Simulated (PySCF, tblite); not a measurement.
Compound: C₄H₆Cl₂OSi.
SMILES with atom numbers: `[CH:1]#[C:2][SiH2:3][O:4][CH2:5][CH:6]([Cl:7])[Cl:8]` (hydrogens: H9 on C1; H10, H11 on Si3; H12, H13 on C5; H14 on C6)

Geometry (GFN2-xTB, Å), atoms numbered from 1 in this order:
```
atom  x, y, z in Å
C1     3.4336   -0.8392    0.0098
C2     2.5660   -0.0146    0.1269
Si3    1.2022    1.2340    0.2890
O4    -0.2050    0.6419   -0.2890
C5    -0.9466   -0.4442    0.1385
C6    -2.3753   -0.2771   -0.3622
Cl7   -3.1575    1.0770    0.4719
Cl8   -3.2950   -1.7651   -0.0861
H9     4.1971   -1.5572   -0.0892
H10    1.0927    1.5526    1.7163
H11    1.3605    2.3487   -0.6298
H12   -0.9481   -0.5281    1.2317
H13   -0.5312   -1.3718   -0.2784
H14   -2.3941   -0.0574   -1.4315
```

Computed with CAM-B3LYP/def2-SVPD in PySCF (dipole) on a GFN2-xTB geometry, gas phase.

Masses are those of the commonest isotopes; rigid-rotor values at the optimised geometry. The values belong to one conformer with, in the numbering `[CH:1]#[C:2][SiH2:3][O:4][CH2:5][CH:6]([Cl:7])[Cl:8]`, C2–Si3–O4–C5 62°, Si3–O4–C5–C6 159°, O4–C5–C6–Cl7 -69°.

**Question.** What are A, B and C (GHz)?

**Answer.** Ia = 227.55, Ib = 971.86, Ic = 1171.05 u·Å²; 505379 MHz·u·Å²/I gives 2221, 520.0 and 431.6 MHz, that is A = 2.2210, B = 0.5200, C = 0.4316 GHz.

**Question.** Classify the top.

**Answer.** A near-prolate asymmetric top: κ = (2 × 520.0 − 2221 − 431.6)/(2221 − 431.6) = -0.90.

**Question.** What does the inertial defect say?

**Answer.** Not planar: Δ = Ic − Ia − Ib = -28.36 u·Å². For a rigid frame Δ = −2 Σ m c², so Σ m c² = 14.18 u·Å² lies off the ab plane: 6.90 from hydrogen and 7.28 from heavier atoms. The atom farthest from that plane is 1.52 Å away.

**Question.** Give the other two planar moments, Paa and Pbb, and the rms extents of the mass along the axes.

**Answer.** Paa = Σ m a² = (Ib + Ic − Ia)/2 = 957.68 and Pbb = Σ m b² = (Ia + Ic − Ib)/2 = 213.37 u·Å². With the mass M = 167.96 u, the rms extents √(P/M) along a, b and c are 2.39, 1.13, 0.29 Å.

**Question.** Where do the levels up to J = 4 lie, in cm⁻¹?

**Answer.** Above 0(0,0):
J = 1: 1(0,1) 0.0317, 1(1,1) 0.0885, 1(1,0) 0.0914
J = 2: 2(0,2) 0.0951, 2(1,2) 0.1490, 2(1,1) 0.1579, 2(2,1) 0.3281, 2(2,0) 0.3282
J = 3: 3(0,3) 0.1899, 3(1,3) 0.2397, 3(1,2) 0.2574, 3(2,2) 0.4233, 3(2,1) 0.4239, 3(3,1) 0.7144, 3(3,0) 0.7144
J = 4: 4(0,4) 0.3157, 4(1,4) 0.3606, 4(1,3) 0.3901, 4(2,3) 0.5502, 4(2,2) 0.5518, 4(3,2) 0.8416, 4(3,1) 0.8416, 4(4,1) 1.2489, 4(4,0) 1.2489
Those of J = 1 are B + C, A + C and A + B.

**Question.** Predict some low-J microwave lines.

**Answer.** The dipole components are |μa| = 2.12 D, |μb| = 1.03 D, |μc| = 0.05 D. Intensities carry the squares of the components, which stand as 1.00 : 0.24 : 0.00 (a : b : c). Some lines, for components of 0.1 D or more:

```json
{"type": "a", "branch": "Q", "J(Ka,Kc)": "3(1,2) ← 3(1,3)", "MHz": "531", "lower level (cm⁻¹)": "0.240"}
{"type": "a", "branch": "R", "J(Ka,Kc)": "1(0,1) ← 0(0,0)", "MHz": "952", "lower level (cm⁻¹)": "0.000"}
{"type": "b", "branch": "R", "J(Ka,Kc)": "3(0,3) ← 2(1,2)", "MHz": "1225", "lower level (cm⁻¹)": "0.149"}
{"type": "b", "branch": "Q", "J(Ka,Kc)": "1(1,0) ← 1(0,1)", "MHz": "1789", "lower level (cm⁻¹)": "0.032"}
{"type": "b", "branch": "Q", "J(Ka,Kc)": "2(1,1) ← 2(0,2)", "MHz": "1881", "lower level (cm⁻¹)": "0.095"}
{"type": "a", "branch": "R", "J(Ka,Kc)": "2(0,2) ← 1(0,1)", "MHz": "1900", "lower level (cm⁻¹)": "0.032"}
{"type": "a", "branch": "R", "J(Ka,Kc)": "2(1,1) ← 1(1,0)", "MHz": "1992", "lower level (cm⁻¹)": "0.091"}
{"type": "b", "branch": "Q", "J(Ka,Kc)": "3(1,2) ← 3(0,3)", "MHz": "2025", "lower level (cm⁻¹)": "0.190"}
{"type": "b", "branch": "R", "J(Ka,Kc)": "1(1,1) ← 0(0,0)", "MHz": "2653", "lower level (cm⁻¹)": "0.000"}
{"type": "a", "branch": "R", "J(Ka,Kc)": "3(1,3) ← 2(1,2)", "MHz": "2720", "lower level (cm⁻¹)": "0.149"}
{"type": "a", "branch": "R", "J(Ka,Kc)": "3(2,1) ← 2(2,0)", "MHz": "2868", "lower level (cm⁻¹)": "0.328"}
{"type": "a", "branch": "R", "J(Ka,Kc)": "3(1,2) ← 2(1,1)", "MHz": "2985", "lower level (cm⁻¹)": "0.158"}
{"type": "b", "branch": "R", "J(Ka,Kc)": "3(1,3) ← 2(0,2)", "MHz": "4336", "lower level (cm⁻¹)": "0.095"}
{"type": "b", "branch": "Q", "J(Ka,Kc)": "2(2,0) ← 2(1,1)", "MHz": "5106", "lower level (cm⁻¹)": "0.158"}
{"type": "b", "branch": "Q", "J(Ka,Kc)": "2(2,1) ← 2(1,2)", "MHz": "5368", "lower level (cm⁻¹)": "0.149"}
{"type": "b", "branch": "Q", "J(Ka,Kc)": "3(2,2) ← 3(1,3)", "MHz": "5503", "lower level (cm⁻¹)": "0.240"}
{"type": "b", "branch": "R", "J(Ka,Kc)": "2(2,1) ← 1(1,0)", "MHz": "7095", "lower level (cm⁻¹)": "0.091"}
{"type": "b", "branch": "R", "J(Ka,Kc)": "3(2,2) ← 2(1,1)", "MHz": "7958", "lower level (cm⁻¹)": "0.158"}
{"type": "b", "branch": "Q", "J(Ka,Kc)": "3(3,0) ← 3(2,1)", "MHz": "8711", "lower level (cm⁻¹)": "0.424"}
{"type": "b", "branch": "Q", "J(Ka,Kc)": "3(3,1) ← 3(2,2)", "MHz": "8728", "lower level (cm⁻¹)": "0.423"}
{"type": "b", "branch": "R", "J(Ka,Kc)": "3(3,1) ← 2(2,0)", "MHz": "11579", "lower level (cm⁻¹)": "0.328"}
{"type": "b", "branch": "R", "J(Ka,Kc)": "3(3,0) ← 2(2,1)", "MHz": "11583", "lower level (cm⁻¹)": "0.328"}
```

**Question.** Estimate the classical rotational partition function at 10 K, 50 K and 298.15 K.

**Answer.** Point group C1, symmetry number σ = 1; q = (√π/σ)·√((kT/h)³/(ABC)), k/h = 20836.6 MHz/K: 7550 at 10 K, 84400 at 50 K, 1230000 at 298.15 K.

Its lowest GFN2-xTB frequency is 9i cm⁻¹, too small to tell a flat minimum from a shallow saddle. Zero-point vibration and centrifugal distortion are left out. Quadrupole hyperfine structure (35Cl) is left out.

Hardware: an Arm Neoverse N1 with one thread, shared host with 64 logical CPUs at a one-minute load of 61. Cost: 2.1 min (grids of density and orbitals included), 1.1 GiB resident at most. This is the CAM-B3LYP/def2-SVPD job that gave the dipole, with the excitations it also computed.
